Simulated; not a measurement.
Consider the formal exchange of groups at the Sn–N bond: `C[CH2][Sn][NH2]` + `CC` → `C[CH2][Sn][CH2]C` + NH₃.

Computed with an electronic-structure code on PBE0-D4/def2-TZVP structures; ΔE is electronic, products minus reactants. CBS: MP2 limit from def2 TZ/QZ plus the TZ coupled-cluster correction, frozen cores. This one scheme is used for every species. DFT in def2-TZVPP. def2 core potentials past Kr. For Sn outer-core shells are correlated without core-valence functions, which leaves a few kJ/mol of doubt a bond. One conformer a species, not always the lowest.

CCSD(T)/CBS gives +82.7 kJ/mol.

**Question.** Another level gave +102.7 kJ/mol. Which?
A. LC-ωPBE/def2-TZVPP
B. PBE0-D4/def2-TZVPP
C. BHLYP/def2-TZVPP
D. BLYP/def2-TZVPP

**Answer.** D. BLYP 102.7, LC-ωPBE 90.7, PBE0-D4 83.5, BHLYP 95.2 kJ/mol.

Largest T1 diagnostic among the species: 0.015.

In def2-TZVPP, CCSD(T) changes the Hartree–Fock value by −13.7 kJ/mol (the triples alone add −0.6 kJ/mol) and MP2 changes it by −13.3 kJ/mol. From r2SCAN to r2SCAN0 (25 % exact exchange), in def2-TZVPP and without D4, ΔE moves by −4.4 kJ/mol. The D4 term adds −9.1 kJ/mol with B3LYP and −5.3 kJ/mol with PBE0; it sums over pairs of atoms, weighted by their polarisabilities, and B3LYP, whose exchange is more repulsive, gets the larger term.

B3LYP here is the variant with VWN-RPA as its local correlation; programs differ in this.

CCSD(T)/CBS has its own doubt, a few kJ/mol and more with outer-core shells, so smaller differences from it don't rank the levels.

Wall times of runs on species here (4 to 15 atoms): PBE0-D4/def2-TZVPP single point (4 runs), 0.46 to 2.8 s each on 2 to 4 threads, plus one NVIDIA H100 GPU for one of the runs; PBE0-D4/def2-TZVP vibrational analysis (3 runs), 7.5 s to 2.4 min each on 2 to 4 threads. They ran on AMD EPYC 7R13 or Arm Neoverse V2 (where recorded). Some hosts and some GPUs were shared, and the program was a development build.
